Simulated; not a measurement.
Reactions of ClFH₆Si₃, SMILES `F[SiH](Cl)[SiH2][SiH3]`.

Isolated molecules relaxed with PBE0-D4/def2-TZVP; ΔE leaves out vibrations. CCSD(T)/CBS is the MP2 limit (def2-TZVPP, def2-QZVPP) plus CCSD(T) − MP2 in def2-TZVPP, frozen cores. This one scheme is used for every species. DFT in def2-TZVPP. B3LYP here is the variant with VWN-RPA as its local correlation; programs differ in this. One conformer a species, not always the lowest. Close contacts that the SMILES don't draw, and that count in the energies: O···B 1.66 Å in `BC(O)O`.

| reaction | MP2/CBS(def2) (eV) | PBE-D4 (eV) | HF/CBS(def2) (eV) | B3LYP-D4 (eV) |
| --- | --- | --- | --- | --- |
| `F[SiH](Cl)[SiH2][SiH3]` + `BC(O)O` → `BC(O)[SiH3]` + `O[SiH2][SiH](F)Cl` | -1.38 | -0.98 | -1.55 | -1.25 |
| `F[SiH](Cl)[SiH2][SiH3]` + `CB1B[SiH2]1` → `[SiH3]B1B[SiH2]1` + `C[SiH2][SiH](F)Cl` | -0.17 | 0.09 | 0.05 | 0.07 |
| `F[SiH](Cl)[SiH2][SiH3]` + `BC(=C)Cl` → `BC(=C)[SiH2][SiH3]` + `F[SiH](Cl)Cl` | -1.69 | -1.33 | -1.70 | -1.49 |
| `F[SiH](Cl)[SiH2][SiH3]` + `O[SiH2]S` → `O[SiH2]S[SiH2][SiH3]` + `F[SiH2]Cl` | -0.74 | -0.48 | -0.66 | -0.58 |
| `F[SiH](Cl)[SiH2][SiH3]` + NH₃ → `N[SiH](F)[SiH2][SiH3]` + HCl | 0.40 | 0.40 | 0.38 | 0.37 |
| `F[SiH](Cl)[SiH2][SiH3]` + H₂ → `[SiH3][SiH3]` + `F[SiH2]Cl` | -0.19 | -0.02 | -0.57 | -0.17 |
| `F[SiH](Cl)[SiH2][SiH3]` + H₂O → `O[SiH2][SiH3]` + `F[SiH2]Cl` | -0.81 | -0.55 | -1.10 | -0.76 |
| `F[SiH](Cl)[SiH2][SiH3]` + `FBN[SiH3]` → `FBN([SiH3])[SiH3]` + `F[SiH]([SiH3])Cl` | -0.47 | -0.18 | -0.51 | -0.35 |

Question: Give the CCSD(T)/CBS values in the same order. (Estimate.)

Answer: the program gave: -1.28, -0.07, -1.58, -0.63, 0.37, -0.20, -0.75, -0.40 eV.

Largest T1 diagnostic: 0.015, for `CB1B[SiH2]1`.

Wall-clock times of runs on species here (2 to 12 atoms): CCSD(T)/def2-QZVPP single point (5 runs), 0.15 to 14 s each on 2 threads, plus one NVIDIA H100 GPU for one of the runs; PBE0-D4/def2-TZVP vibrational analysis (17 runs), 0.15 s to 4.7 min each on 2 to 4 threads. They ran on various AMD EPYC, Arm Neoverse and Intel Xeon processors (where recorded). Some hosts and some GPUs were shared with other jobs. The program was a development build.
